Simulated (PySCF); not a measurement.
Level of theory: PBE-D3(BJ)/def2-TZVP // B3LYP-D3(BJ)/def2-TZVP in PySCF. Isolated molecules, 0 K electronic values unless said otherwise. 

Reference species (SMILES): `N#C[N+][SiH3]` (charge +1, multiplicity 3).

```yaml
highest_occupied_spin_orbital: -14.12 eV
```

Changed species: `[SiH3][N+][SiH3]` (X = silyl, multiplicity 3; the reference has X = cyano, multiplicity 3).

Task: Predict the effect on the highest occupied spin orbital.

Result: the highest occupied spin orbital rises by 0.99 eV, to -13.13 eV.
